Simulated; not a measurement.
Values are calculated unless marked as measured or tabulated.
Effect of the nuclear size on the actinium ion Ac3+, [Rn]. Level of theory: Dirac Kohn-Sham, BLYP, spin-unpolarised, spherical densities, finite nucleus; Fermi nuclear charge, rms radius 5.6697 fm (a radial shooting solver on a logarithmic mesh with Libxc functionals). The rms radius is varied about that value; shifts are against it.

rms radius (fm),total energy shift (eV),density at nucleus (e/bohr^3),1s1/2 shift (meV),2s1/2 shift (meV),5p1/2 shift (meV),6s1/2 shift (meV),6p1/2 shift (meV),6p3/2 shift (meV),7s1/2 (empty) shift (meV)
4.9553,-63.0,5.202e+06,-24600,-4020,-0.850,-11.1,0.223,1.05,-2.31
5.3749,-26.5,4.985e+06,-10300,-1690,-0.360,-4.67,0.093,0.442,-0.971
5.6697,0,4.848e+06,0.000,0.000,0.000,0.000,0.000,0.000,0.000
5.8795,19.3,4.756e+06,7530,1230,0.264,3.40,-0.067,-0.322,0.706
6.4861,76.8,4.517e+06,30000,4890,1.06,13.5,-0.267,-1.28,2.81

Slopes of the eigenvalues against <r^2> in GHz/fm^2, as finite differences over the two radii next to the reference (eigenvalue slopes, not the field-shift constants of lines): 1s1/2 761000, 2s1/2 124000, 5p1/2 26.6, 6s1/2 344, 6p1/2 -6.84, 6p3/2 -32.5, 7s1/2 (empty) 71.4.

Run times: 5 timed runs behind this took 0.17 to 0.18 s of wall time each (median 0.17 s), on one thread (processor not recorded).
